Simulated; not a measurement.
Isolated molecules relaxed with PBE0-D4/def2-TZVP; ΔE leaves out vibrations. CBS: MP2 limit from def2 TZ/QZ plus the TZ coupled-cluster correction, frozen cores. This one scheme is used for every species. DFT in def2-TZVPP. Triplets are unrestricted, without spin–orbit coupling. For Se outer-core shells are correlated without core-valence functions, which leaves a few kJ/mol of doubt a bond. Scalar relativity is left out up to krypton. Each species was taken in one conformer, which may not be the lowest.

Reaction (formal loss of a carbene): `C[Se]B(F)F` → `[CH2]` (triplet) + `FB(F)[SeH]`

| level | ΔE (kJ/mol) | difference from CCSD(T)/CBS |
| --- | --- | --- |
| LDA (SPW92) | 500.4 | 66.2 |
| r2SCAN-D4 | 411.4 | -22.8 |
| PBE0-D4 | 430.8 | -3.4 |
| r2SCAN0-D4 | 406.3 | -27.9 |
| ωB97X-V | 443.5 | 9.3 |
| PBE | 434.9 | 0.7 |
| BLYP | 415.5 | -18.7 |
| r2SCANh | 407.6 | -26.6 |
| BHLYP | 406.7 | -27.5 |
| LC-ωPBE | 419.6 | -14.6 |
| MP2/def2-SVP | 414.4 | -19.8 |
| CCSD/def2-SVP | 394.5 | -39.7 |
| CCSD(T)/def2-SVP | 403.3 | -30.9 |
| MP2/def2-TZVPP | 437.9 | 3.7 |
| MP2/CBS(def2) | 449.2 | 15.0 |
| CCSD/CBS(def2) | 422.1 | -12.1 |
| CCSD(T)/CBS | 434.2 | 0 |

Largest T1 diagnostic among the species: 0.012.

At CCSD(T), def2-SVP lies −30.9 kJ/mol from the extrapolated value and def2-TZVPP −11.2 kJ/mol. The D4 term adds +10.0 kJ/mol with B3LYP and +5.3 kJ/mol with PBE0; it sums over pairs of atoms, weighted by their polarisabilities, and B3LYP, whose exchange is more repulsive, gets the larger term. From PBE to PBE0 (25 % exact exchange), in def2-TZVPP and without D4, ΔE moves by −9.3 kJ/mol.

B3LYP here is the variant with VWN-RPA as its local correlation; programs differ in this.

CCSD(T)/CBS has its own doubt, a few kJ/mol and more with outer-core shells, so smaller differences from it don't rank the levels.

Wall-clock times of runs on species here (3 to 8 atoms): LC-wPBE/def2-TZVPP single point (2 runs), 0.55 to 2.2 s each; r2SCAN-D4/def2-TZVPP single point (3 runs), 0.91 to 3.6 s each; CCSD(T)/def2-SVP single point (3 runs), 0.46 to 6.5 s each; wB97X-V/def2-TZVPP single point (3 runs), 0.96 to 6 s each; PBE0-D4/def2-TZVP relaxation (3 runs), 2.4 to 24 s each; PBE0-D4/def2-TZVP vibrational analysis (3 runs), 1.9 s to 1.8 min each. They ran on 2 to 4 threads of AMD EPYC 7R13 or Arm Neoverse V1 (where recorded). Some hosts were shared, and the program was a development build.
